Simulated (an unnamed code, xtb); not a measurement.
# C3H7BO2Si: 4 structures ranked

4 gas-phase structures of C3H7BO2Si, from a drawn sample of its isomers (lower ones may exist). Each was relaxed with GFN2-xTB; where two conformers were screened, the lower at r2SCAN-D4/def2-SVP is listed:

A. `C=C1COB(O)[SiH2]1`, a singlet
B. `C#CBO[SiH2]OC`, a singlet
C. `BO[Si@H](C#C)OC`, a singlet
D. `C#C[SiH2]OBOC`, a singlet

**Question.** Which do you expect lowest at r2SCAN-D4/def2-SVP, and how would the others follow?

**Answer.** Calculated order at r2SCAN-D4/def2-SVP: A (0.0), D (34.4), B (74.6), C (92.6) kJ/mol. CCSD(T)/def2-SVP + ΔMP2/def2-TZVPP after further relaxation puts D lowest instead.

Energies above the lowest of each column, in kJ/mol; the last columns are at PBE0-D3(BJ)/def2-SVP geometries and were run for some of them only (a dash: not run or not comparable):

| structure | GFN2-xTB | HF/STO-3G | r2SCAN-D4/def2-SVP | PBE0-D3(BJ)/def2-SVP | CCSD(T)/def2-SVP + ΔMP2/def2-TZVPP |
| --- | --- | --- | --- | --- | --- |
| A | 102.3 | 0.0 | 0.0 | 0.0 | 25.9 |
| D | 15.7 | 76.8 | 34.4 | 41.4 | 0.0 |
| B | 0.0 | 171.9 | 74.6 | 84.4 | 28.6 |
| C | 31.8 | 175.6 | 92.6 | – | – |

CCSD(T)/def2-SVP + ΔMP2/def2-TZVPP puts D lowest of those it was run on; GFN2-xTB picks B, HF/STO-3G picks A, r2SCAN-D4/def2-SVP picks A, PBE0-D3(BJ)/def2-SVP picks A. CCSD(T)/def2-SVP + ΔMP2/def2-TZVPP orders those it was run on as D (0.0), A (25.9), B (28.6) kJ/mol. Less than 1 kcal/mol parts A and B, so the order within that pair means little. Flexible structures stand in one conformer each, not always the lowest. Frequencies (GFN2-xTB) were run for A, B, D alone. The ΔMP2 step shifts differences by up to 34.5 kJ/mol, which makes them less sure. ΔMP2 is the change of the MP2 energy from the smaller to the larger basis.

Over these structures GFN2-xTB departs from r2SCAN-D4/def2-SVP by 57.6 kJ/mol on average once a common shift is removed. The r2SCAN-D4/def2-SVP energy: about 1.4 s on a shared host (unnamed code).

Hardware used for the timed runs behind this: 4 threads of Arm Neoverse V2. The machines were shared with other jobs. The unnamed code was a development build.
